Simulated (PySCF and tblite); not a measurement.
C₇H₇N, numbered as in [CH2:1]=[CH:2][c:3]1[cH:4][cH:5][cH:6][cH:7][n:8]1.

Free energies: CAM-B3LYP-D3(BJ)/def2-TZVP (IEF-PCM, chloroform) on PBE0-D3(BJ)/def2-SVP structures plus GFN2-xTB thermal terms, symmetry and mirror images included. Conformers within 3 kcal/mol (GFN2-xTB free energy) were kept, 8 at most. GIAO shieldings: wB97X-D/pcSseg-1 (IEF-PCM, chloroform). Shifts are against TMS (¹H), TMS (¹³C), NH3 (¹⁵N) at the same level; of two unlike H on one atom, a is the less shielded. Programs: PySCF with density fitting and tblite.

(1) List the conformer-averaged shifts at 298.15 K.

(2) How do the conformers differ?

(3) Which signal moves most, for its nucleus, between 180 and 400 K through the change of populations alone?

Unscaled ¹⁵N shifts at such levels can be off by tens of ppm; differences between conformers or isomers are more reliable. Shifts are unscaled: against experiment ¹³C can be off by 15 ppm or more and ¹H by 0.8 ppm.

## Answers

(1) ¹H: 8.74 (H7, 1H), 7.98 (H5, 1H), 7.55 (H4, 1H), 7.33 (H6, 1H), 7.07 (H1a, 1H), 6.93 (H2, 1H), 6.00 (H1b, 1H) ppm. ¹³C: 161.6 (C3), 157.5 (C7), 146.4 (C2), 145.9 (C5), 129.9 (C6), 128.7 (C1), 128.4 (C4) ppm. ¹⁵N: 341.8 (N8) ppm.

(2) Torsions listed: C1–C2–C3–N8.
```
conformer  shape  weight %
        1     0°      64.5
        2   180°      35.5
```

```json
{"signal": "H1a", "1": "7.35", "2": "6.58", "average": "7.07"}
{"signal": "H1b", "1": "5.98", "2": "6.04", "average": "6.00"}
{"signal": "H2", "1": "6.88", "2": "7.03", "average": "6.93"}
{"signal": "H4", "1": "7.28", "2": "8.04", "average": "7.55"}
{"signal": "H5", "1": "7.97", "2": "8.00", "average": "7.98"}
{"signal": "H6", "1": "7.34", "2": "7.32", "average": "7.33"}
{"signal": "H7", "1": "8.76", "2": "8.70", "average": "8.74"}
{"signal": "C1", "1": "130.0", "2": "126.5", "average": "128.7"}
{"signal": "C2", "1": "144.8", "2": "149.2", "average": "146.4"}
{"signal": "C3", "1": "161.1", "2": "162.3", "average": "161.6"}
{"signal": "C4", "1": "130.4", "2": "124.9", "average": "128.4"}
{"signal": "C5", "1": "146.2", "2": "145.4", "average": "145.9"}
{"signal": "C6", "1": "130.0", "2": "129.9", "average": "129.9"}
{"signal": "C7", "1": "157.5", "2": "157.5", "average": "157.5"}
{"signal": "N8", "1": "335.9", "2": "352.4", "average": "341.8"}
```

(3) H1a: 7.14 ppm at 180 K, 7.11 ppm at 230 K, 7.07 ppm at 298.15 K, 7.06 ppm at 330 K, 7.04 ppm at 400 K.


¹⁵N shifts are against a computed isolated NH3 molecule, about 20 ppm from the liquid.

The calculation behind this (15 atoms in its input) took 2.5 min of wall time on one thread of Arm Neoverse V1. The host was shared, so the time is rough.
